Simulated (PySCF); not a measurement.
This PySCF input asks for the NMR shieldings of SMILES C=CC[C@]1([SiH3])C=CO[SiH2]1, C₆H₁₂OSi₂; the geometry comes from GFN2-xTB.

```python
import basis_set_exchange as bse
import numpy as np
from pyscf import gto, dft
from pyscf.prop import nmr

atoms = """
C     2.935582    0.605924    0.224765
C     2.048081   -0.347890    0.011719
C     0.811643   -0.547994    0.825361
C    -0.475662   -0.235210    0.037633
Si   -0.665198   -1.335575   -1.515146
C    -0.498534    1.194983   -0.420026
C    -1.543934    1.906959   -0.034465
O    -2.483314    1.296174    0.755902
Si   -2.050335   -0.243505    1.144615
H     2.824637    1.310557    1.033527
H     3.810723    0.725959   -0.391794
H     2.181309   -1.043548   -0.807043
H     0.768098   -1.588275    1.162542
H     0.858285    0.092993    1.710664
H    -0.441875   -2.731825   -1.126236
H    -2.014417   -1.170568   -2.056693
H     0.290183   -0.956380   -2.559093
H     0.294011    1.594112   -1.029056
H    -1.767837    2.934703   -0.268735
H    -3.127175   -1.129307    0.724849
H    -1.763191   -0.315346    2.576237
"""
names = dict.fromkeys(["C", "Si", "O", "H"], "pcSseg-1")
basis = {el: gto.basis.parse(bse.get_basis(n, elements=[el], fmt="nwchem")) for el, n in names.items()}
mol = gto.M(atom=atoms, basis=basis, charge=0, verbose=0)
mf = dft.RKS(mol, xc="PBE0")
mf.grids.level = 2
mf.grids.alignment = dft.numint.BLKSIZE   # the property module wants whole blocks of grid points
mf.conv_tol = 1e-9
mf.kernel()

calc = nmr.RKS(mf)   # GIAO
C = mf.mo_coeff
Co = C[:, mf.mo_occ > 0]
resp = mf.gen_response(singlet=True, hermi=2)
def vind(x):   # induced exchange potential for any number of trial vectors
    d = np.einsum("pi,xij,qj->xpq", C, 2 * x.reshape(-1, C.shape[1], Co.shape[1]), Co, optimize=True)
    return np.einsum("xpq,pi,qj->xij", resp(d - d.transpose(0, 2, 1)), C, Co, optimize=True).ravel()
mo1, _ = nmr.rhf.solve_mo1(calc, with_cphf=vind)
sigma = calc.kernel(mo1)
for i, s in enumerate(sigma):   # ppm
    w = np.linalg.eigvalsh((s + s.T) / 2)
    print("%2d %-2s iso %8.1f  s11 %8.1f  s22 %8.1f  s33 %8.1f" % (i, mol.atom_pure_symbol(i), w.mean(), *w))
```

Task: Give the expected output.

Result: 
```
 0 C  iso     62.8  s11    -50.1  s22     81.0  s33    157.5
 1 C  iso     42.4  s11    -78.4  s22     46.4  s33    159.3
 2 C  iso    141.3  s11    126.7  s22    144.7  s33    152.7
 3 C  iso    163.0  s11    142.5  s22    162.3  s33    184.1
 4 Si iso    415.7  s11    382.0  s22    395.5  s33    469.7
 5 C  iso     72.0  s11    -34.9  s22    106.3  s33    144.5
 6 C  iso     33.3  s11    -66.0  s22     75.3  s33     90.5
 7 O  iso    228.6  s11    150.8  s22    249.5  s33    285.5
 8 Si iso    336.5  s11    303.6  s22    324.4  s33    381.6
 9 H  iso     26.2  s11     22.4  s22     25.5  s33     30.8
10 H  iso     26.2  s11     23.0  s22     25.3  s33     30.4
11 H  iso     25.5  s11     22.7  s22     24.2  s33     29.5
12 H  iso     29.1  s11     25.2  s22     27.8  s33     34.3
13 H  iso     29.4  s11     24.6  s22     29.4  s33     34.3
14 H  iso     27.6  s11     24.4  s22     25.1  s33     33.4
15 H  iso     27.9  s11     24.1  s22     26.6  s33     33.1
16 H  iso     27.6  s11     23.7  s22     26.5  s33     32.6
17 H  iso     26.3  s11     24.6  s22     25.4  s33     28.8
18 H  iso     25.2  s11     22.4  s22     24.9  s33     28.4
19 H  iso     26.5  s11     23.2  s22     24.7  s33     31.5
20 H  iso     26.5  s11     23.1  s22     24.8  s33     31.6
```

These numbers come from an equivalent density-fitted implementation of the same equations, which agrees with the script to about 0.01 ppm for H and up to a few tenths of a ppm for heavy atoms, so last digits may differ.

Task: Turn these shieldings into chemical shifts. Scale: ¹³C (σ = 186.93 ppm), ²⁹Si (σ = 349.16 ppm), ¹H (σ = 31.72 ppm) against TMS; ¹⁷O (σ = 336.08 ppm) vs H2O (reference shieldings calculated alike).

Result: Averaging equivalent atoms: C 6: 153.7; C 1: 144.5; C 0: 124.1; C 5: 114.9; C 2: 45.6; C 3: 23.9; Si 8: 12.6; Si 4: -66.6; O 7: 107.5; H 18: 6.49; H 11: 6.25; H 9: 5.49; H 10: 5.48; H 17: 5.43; H 19: 5.25; H 20: 5.22; H 14/15/16: 3.99; H 12: 2.62; H 13: 2.28 ppm. Experimental scales use liquid or dissolved standards, which lie at an offset from isolated H2O (liquid H2O: subtract about 36 ppm).

Size and cost of the density-fitted run: 227 basis functions, 46 s wall time on 1 thread of an Arm Neoverse V1, shared host; peak memory 1.1 GiB.
